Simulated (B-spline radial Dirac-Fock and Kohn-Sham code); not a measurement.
**Photoabsorption cross section of Hs⁺ by shell**

System: Hs⁺, configuration [Rn] 5f14 6d5 7s2 (predicted ground configuration).

Calculated with a B-spline atomic structure program, using the independent-particle Dirac-Slater model, thresholds from Dirac-Fock.

Computed thresholds (eV): K 173047.6, L1 34781.7, L2 33724.0, L3 25006.5, M1 9312.8, M2 8821.3, M3 6716.8, M4 5970.7, M5 5598.1, N1 2649.8, N2 2415.3, N3 1820.4, N4 1458.4, N5 1358.5, N6 881.3, N7 853.2, O1 679.5, O2 576.5, O3 414.4, O4 263.2, O5 239.4, O6 62.11, O7 57.71, P1 126.7, P2 89.91, P3 58.27, P4 18.94, P5 17.08, Q1 17.54.

| photon energy (eV) | total (b) | K (%) | L (%) | M (%) | N (%) | O (%) | P (%) | Q (%) |
| --- | --- | --- | --- | --- | --- | --- | --- | --- |
| 40.1 | 1.228e+07 | – | – | – | – | – | 97.1 | 2.9 |
| 86.8 | 8.101e+06 | – | – | – | – | 75.1 | 24.3 | 0.6 |
| 100 | 1.570e+07 | – | – | – | – | 81.3 | 18.5 | 0.2 |
| 129 | 2.853e+07 | – | – | – | – | 94.2 | 5.8 | 0.1 |
| 200 | 5.565e+06 | – | – | – | – | 91.2 | 8.7 | 0.2 |
| 600 | 1.149e+06 | – | – | – | – | 93.6 | 6.2 | 0.2 |
| 1000 | 4.370e+06 | – | – | – | 83.0 | 16.1 | 0.8 | 0.0 |
| 1150 | 3.286e+06 | – | – | – | 81.3 | 17.7 | 0.9 | 0.0 |
| 1253.6 | 2.757e+06 | – | – | – | 80.4 | 18.6 | 1.0 | 0.0 |
| 13200 | 61970 | – | – | 72.7 | 21.2 | 5.4 | 0.7 | 0.0 |
| 15000 | 44980 | – | – | 72.6 | 21.2 | 5.5 | 0.7 | 0.0 |
| 19800 | 22290 | – | – | 72.6 | 21.0 | 5.5 | 0.8 | 0.0 |
| 24500 | 12930 | – | – | 72.6 | 20.9 | 5.6 | 0.9 | 0.0 |
| 30000 | 16950 | – | 54.6 | 33.0 | 9.5 | 2.6 | 0.4 | 0.0 |
| 63400 | 4259 | – | 73.8 | 19.0 | 5.4 | 1.5 | 0.3 | 0.0 |
| 100000 | 1314 | – | 74.2 | 18.7 | 5.3 | 1.5 | 0.3 | 0.0 |
